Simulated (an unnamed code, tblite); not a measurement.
Removing and adding an electron: cyclo-(Me2SnCH2)2 (C₆H₁₆Sn₂). The state is a singlet with charge 0. Geometry: PBE-D4/def2-SVP. The unnamed code, gas phase; energy differences of separate SCF runs; the oxidised species was run as a doublet alone; the reduced species was run as a doublet alone.

Cartesian coordinates in Å:
```
Sn 0.099 1.055 -1.165
C -1.227 2.771 -1.377
C 1.574 0.983 -2.766
C 0.967 0.853 0.854
Sn -0.097 -1.055 1.164
C -1.578 -0.983 2.762
C 1.228 -2.771 1.383
C -0.964 -0.854 -0.854
H -0.643 3.712 -1.336
H -1.969 2.774 -0.555
H -1.764 2.723 -2.345
H 1.071 0.848 -3.744
H 2.266 0.134 -2.599
H 2.160 1.923 -2.791
H 2.072 0.761 0.864
H 0.669 1.657 1.556
H -2.224 -0.093 2.632
H -2.211 -1.892 2.736
H -1.076 -0.922 3.747
H 1.786 -2.704 2.338
H 0.642 -3.711 1.373
H 1.953 -2.791 0.545
H -0.664 -1.657 -1.557
H -2.069 -0.763 -0.866
```

In the def2 sets Sn takes a core potential; there is no spin–orbit coupling. The xTB rows come from tblite. B3LYP takes the VWN-RPA correlation.

(1) Estimate orbital energies and vertical ionisation energies and electron affinities at: GFN1-xTB; GFN2-xTB; PBE-D4/def2-TZVP; B3LYP-D4/def2-TZVP; PBE0-D4/def2-TZVP.

Answers

(1) 
```tsv
level	−HOMO (eV)	vertical IE (eV)	−LUMO (eV)	vertical EA (eV)	HOMO–LUMO gap (eV)	IE − EA (eV)	remarks
GFN1-xTB	11.06	13.26	6.76	4.63	4.30	8.63	–
GFN2-xTB	10.33	12.46	6.07	3.91	4.26	8.55	–
PBE-D4/def2-TZVP	5.50	7.72	0.66	-0.91	4.83	8.64	HOMO above zero (-1 doublet)
B3LYP-D4/def2-TZVP	6.32	8.00	0.17	-1.00	6.15	9.00	HOMO above zero (-1 doublet)
PBE0-D4/def2-TZVP	6.52	8.02	-0.15	-1.24	6.68	9.26	HOMO above zero (-1 doublet)
```

Relaxing the oxidised species (PBE-D4/def2-SVP) changes its energy by -0.27 eV at PBE-D4/def2-TZVP, so the adiabatic ionisation energy to this nearest minimum is 7.45 eV. At PBE0-D4/def2-TZVP it is 7.72 eV.     A HOMO above zero means that the electron is unbound at that level or that self-interaction error raises the level; the energy of removing that electron tells which. Raw xTB energy differences between charge states are shifted by several eV; the methods need an empirical correction for them. Sets without diffuse functions give affinities that are too small. A negative affinity means that the extra electron isn't bound; its size then hangs on the basis.

Wall-clock times with 24 atoms in the input: B3LYP-D4/def2-TZVP single point in the unnamed code (3 runs), 4.1 to 12 s each on one NVIDIA H100 GPU, with 2 threads; PBE-D4/def2-TZVP single point in the unnamed code (4 runs), 3.1 to 8.5 s each on one NVIDIA H100 GPU, with 2 threads; PBE0-D4/def2-TZVP single point in the unnamed code (3 runs), 7 to 12 s each on one NVIDIA H100 GPU, with 2 threads. They ran on 2 threads of AMD EPYC 7R13, plus one NVIDIA H100 GPU. The hosts and some GPUs were shared with other jobs. The unnamed code was a development build.
